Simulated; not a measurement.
A nudged elastic band was laid between two geometries of C2H6LiN (10 atoms, charge 0, multiplicity 1).

Method: RKS B3LYP-D4/def2-SVP.

```
movable images  : 7
climbing image  : yes
spring          : 5.0 eV/Å²
optimiser       : quadratic models (default)
start path      : IDPP
force threshold : 0.05 eV/Å
iteration limit : 60
end points      : relaxed
```

First end point:

```xyz
10
Properties=species:S:1:pos:R:3
Li -2.311 0.421 0.294
C -0.353 0.213 -0.306
C 0.250 -1.156 0.028
N 0.618 1.261 0.132
H -0.362 0.280 -1.412
H 0.283 -1.349 1.118
H 1.297 -1.242 -0.334
H -0.339 -1.976 -0.420
H 0.344 2.169 -0.246
H 0.572 1.378 1.146
```

Last end point:

```xyz
10
Properties=species:S:1:pos:R:3
Li -1.559 1.024 1.457
C -0.443 0.244 -0.087
C 0.095 -1.164 0.191
N 0.688 1.073 -0.603
H -1.135 0.142 -0.947
H -0.724 -1.872 0.413
H 0.780 -1.191 1.060
H 0.671 -1.560 -0.672
H 0.331 1.952 -0.981
H 1.297 1.352 0.169
```

Q: What changes between the two ends?

A: No bond is made or broken. The dihedral N4–C2–C3–H8 goes from -170 to -49°. The two ends are copies of one structure, up to a mirror image or an exchange of like atoms.

Q: What energy profile does the band end with?

A: The forces met the threshold. The highest image is number 4 of 0 to 8, 16.7 kJ/mol above the ends, which have the same energy within 2 meV. A vibrational analysis at the climbing image gives one clearly imaginary mode, 270i cm⁻¹: a first-order saddle point.

| image | path coordinate (Å) | energy (kJ/mol) | dihedral N4–C2–C3–H8 (°) |
| --- | --- | --- | --- |
| 0 | 0.00 | 0.0 | -170 |
| 1 | 0.43 | 2.3 | -156 |
| 2 | 0.85 | 8.0 | -141 |
| 3 | 1.28 | 14.1 | -124 |
| 4 | 1.70 | 16.7 | -108 |
| 5 | 2.12 | 14.2 | -92 |
| 6 | 2.53 | 8.1 | -77 |
| 7 | 2.95 | 2.3 | -62 |
| 8 | 3.36 | 0.0 | -49 |

Q: What is the geometry of the highest image?

A: 
```xyz
10
Properties=species:S:1:pos:R:3
Li -1.865 0.814 1.204
C -0.424 0.228 -0.127
C 0.129 -1.201 0.134
N 0.729 1.165 -0.342
H -0.929 0.195 -1.110
H -0.282 -1.704 1.027
H 1.223 -1.142 0.275
H -0.039 -1.887 -0.719
H 0.416 1.969 -0.888
H 1.041 1.563 0.545
```

Q: What are the harmonic wavenumbers there?

A: 270i, 115, 164, 238, 437, 528, 808, 872, 914, 995, 1056, 1061, 1198, 1354, 1384, 1454, 1468, 1617, 2970, 2983, 3035, 3066, 3454, 3531 cm⁻¹.

Time of the run: 2.1 min on 1 thread of Intel(R) Xeon(R) Platinum 8375C CPU @ 2.90GHz (Ice Lake) (shared host), peak memory 0.17 GiB.
